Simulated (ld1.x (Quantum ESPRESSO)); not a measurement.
**How hard is this Es TM potential?**

Es, norm-conserving Troullier–Martins (Kleinman–Bylander form), made with ld1.x (Quantum ESPRESSO) 7.5 (PBE, scalar-relativistic). Core [Xe] 4f14 5d10 5f10, reference 6s2 6p6 6d1 7s1 7p0 (charge +1). Waves: 6s (bound): rc 1.85 bohr; 6p (bound): rc 2.10 bohr; 6d (bound): rc 3.15 bohr. Local part: the d channel. Core correction: a·sin(br)/r model core inside 1.25 bohr.

Occupied shells without a wave of their own: 7s. They enter only through the test configuration that unscreens the potential, and ld1.x also counts them in the model core charge.

The pseudo-atom Hamiltonian at the reference potential is diagonalised in spherical Bessel functions j_l(qr) that vanish at 20 bohr, with q² up to the cutoff. All-electron valence levels (Ry): 6s -5.0604, 7s -0.7593, 6p -2.5203, 7p -0.4094, 6d -0.5629.

Question: How do the lowest levels (Ry) of each channel move with the cutoff, and are there ghosts?

Answer:

```json
{"cutoff (Ry)": "8", "s #1": "-4.8405", "s #2": "-0.8506", "s #3": "-0.2508", "p #1": "-2.4538", "p #2": "-0.4028", "p #3": "-0.1298", "d #1": "-0.5379", "f #1": "-0.0765", "Σ f·Δε (mRy)": "883.1"}
{"cutoff (Ry)": "15", "s #1": "-4.9489", "s #2": "-0.8693", "s #3": "-0.2591", "p #1": "-2.4986", "p #2": "-0.4144", "p #3": "-0.1335", "d #1": "-0.5625", "f #1": "-0.0766", "Σ f·Δε (mRy)": "354.5"}
{"cutoff (Ry)": "30", "s #1": "-5.0462", "s #2": "-0.8697", "s #3": "-0.2594", "p #1": "-2.5194", "p #2": "-0.4153", "p #3": "-0.1337", "d #1": "-0.5629", "f #1": "-0.0766", "Σ f·Δε (mRy)": "34.0"}
{"cutoff (Ry)": "45", "s #1": "-5.0565", "s #2": "-0.8697", "s #3": "-0.2594", "p #1": "-2.5200", "p #2": "-0.4153", "p #3": "-0.1337", "d #1": "-0.5629", "f #1": "-0.0766", "Σ f·Δε (mRy)": "10.0"}
{"cutoff (Ry)": "70", "s #1": "-5.0600", "s #2": "-0.8697", "s #3": "-0.2594", "p #1": "-2.5203", "p #2": "-0.4153", "p #3": "-0.1337", "d #1": "-0.5629", "f #1": "-0.0766", "Σ f·Δε (mRy)": "1.0"}
{"cutoff (Ry)": "100", "s #1": "-5.0604", "s #2": "-0.8697", "s #3": "-0.2594", "p #1": "-2.5203", "p #2": "-0.4153", "p #3": "-0.1337", "d #1": "-0.5629", "f #1": "-0.0766", "Σ f·Δε (mRy)": "0.0"}
{"cutoff (Ry)": "400", "s #1": "-5.0604", "s #2": "-0.8697", "s #3": "-0.2594", "p #1": "-2.5203", "p #2": "-0.4153", "p #3": "-0.1337", "d #1": "-0.5629", "f #1": "-0.0766", "Σ f·Δε (mRy)": "0.0"}
```

Result: no extra level below or beside the all-electron valence levels (s, p, d, f tested); 10 mRy is reached at 45 Ry and 1 mRy at 80 Ry.

The potential misses its own reference levels by up to 1.5 eV, so it is not fit for use. ld1.x takes every shell without a wave as core, so the model core holds the 7s electrons as well and exchange and correlation see them twice. This cancels in the reference configuration, but the file is broken for other ones, and its errors say nothing about a proper core correction. Its largest configuration-test error is -2998 meV.

Run time: the calculation behind this needed 3.7 s on one thread (processor not recorded).
